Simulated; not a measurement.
Reaction (formal exchange of groups at a C–B bond): `COCBC=N` + `CCl` → `N=CCCl` + `BCOC`

Isolated molecules relaxed with PBE0-D4/def2-TZVP; ΔE leaves out vibrations. CCSD(T)/CBS is the MP2 limit (def2-TZVPP, def2-QZVPP) plus CCSD(T) − MP2 in def2-TZVPP, frozen cores. This one scheme is used for every species. DFT in def2-TZVPP. B3LYP here is the variant with VWN-RPA as its local correlation; programs differ in this. Each species was taken in one conformer, which may not be the lowest.

| level | ΔE (kcal/mol) |
| --- | --- |
| PBE-D4 | 5.4 |
| B3LYP-D4 | 6.2 |
| ωB97X-V | 5.5 |
| B2PLYP | 6.2 |
| PBE0 | 5.5 |
| B3LYP | 6.5 |
| HF/def2-TZVPP | 6.6 |
| CCSD(T)/def2-TZVPP | 6.2 |

Q: What does CCSD(T)/CBS give? (Estimate.)

A: Computed: +6.3 kcal/mol. The listed levels differ from it by -0.9, -0.1, -0.8, -0.1, -0.8, 0.2, 0.3, -0.1 kcal/mol.

Largest T1 diagnostic among the species: 0.011.

CCSD(T)/CBS has its own doubt, a few kJ/mol and more with outer-core shells, so smaller differences from it don't rank the levels.

Wall times of runs on species here: PBE0-D4/def2-TZVP vibrational analysis (3 runs), 16 s to 2.5 min each. They ran on 2 threads of Arm Neoverse V1 (where recorded). Some shared hosts; development build.
